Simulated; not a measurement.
Reactions of BH9Si3 (`B[SiH2][SiH2][SiH3]`).

Program: an electronic-structure code. Geometries: PBE0-D4/def2-TZVP. ΔE: electronic, gas phase. CBS: MP2 limit from def2 TZ/QZ plus the TZ coupled-cluster correction, frozen cores. This one scheme is used for every species. Functionals use def2-TZVPP. No spin–orbit coupling; open shells (•) take unrestricted orbitals. For Ge outer-core shells are correlated without core-valence functions, which leaves a few kJ/mol of doubt a bond. Scalar relativity is left out up to krypton. Each species was taken in one conformer, which may not be the lowest. Close contacts that the SMILES don't draw, and that count in the energies: F···B 1.84 Å in `B[SiH2][SiH2]CF`.

```csv
reaction,r2SCAN-D4 (kJ/mol),B2PLYP (kJ/mol),ωB97M-V (kJ/mol),MP2/CBS(def2) (kJ/mol)
`B[SiH2][SiH2][SiH3]` + `BS[SiH2]C` → `BS[SiH2][SiH2][SiH3]` + `B[SiH2]C`,17,17,14,14
`B[SiH2][SiH2][SiH3]` + `C[SiH2]N` → `B[SiH2][SiH](C)N` + disilane,7,11,11,14
`B[SiH2][SiH2][SiH3]` → `[BH2]`• + `[SiH2][SiH2][SiH3]`•,349,356,378,373
`B[SiH2][SiH2][SiH3]` → `[SiH3]B[SiH2][SiH3]`,14,15,14,17
`B[SiH2][SiH2][SiH3]` + `N[SiH2][SiH2][SiH3]` → `[SiH3][SiH2][SiH2][SiH2][SiH2][SiH3]` + `BN`,-145,-136,-144,-143
`B[SiH2][SiH2][SiH3]` + `FC#[C][GeH3]` → `[SiH3][SiH2][SiH2][GeH3]` + `BC#CF`,-86,-80,-79,-79
`B[SiH2][SiH2][SiH3]` + `BS` → `BS[SiH2][SiH2][SiH3]` + BH₃,-53,-56,-61,-74
`B[SiH2][SiH2][SiH3]` + fluoromethane → `B[SiH2][SiH2]CF` + SiH₄,17,19,7,17
`B[SiH2][SiH2][SiH3]` + SiH₄ → `[SiH3][SiH2][SiH2][SiH3]` + BH₃,-13,-13,-14,-18
`B[SiH2][SiH2][SiH3]` + `N[SiH3]` → `B[SiH2]N[SiH3]` + disilane,-27,-40,-39,-40
```

(1) Give the CCSD(T)/CBS values in the same order. (An estimate is asked.)

Largest T1 diagnostic: 0.015, for `[SiH3]B[SiH2][SiH3]`.

Results:

(1) The calculation gave: 14, 12, 373, 16, -142, -76, -62, 20, -16, -36 kJ/mol.

Wall-clock times of runs on species here (3 to 20 atoms): PBE0-D4/def2-TZVPP single point (24 runs), 0.45 to 6 s each on 2 to 8 threads, plus one NVIDIA H100 GPU for one of the runs; PBE0-D4/def2-TZVP vibrational analysis (19 runs), 1.7 s to 5.1 min each on 2 to 8 threads. They ran on various AMD EPYC, Arm Neoverse and Intel Xeon processors (where recorded). Some hosts and some GPUs were shared, so the times are rough. The program was a development build.
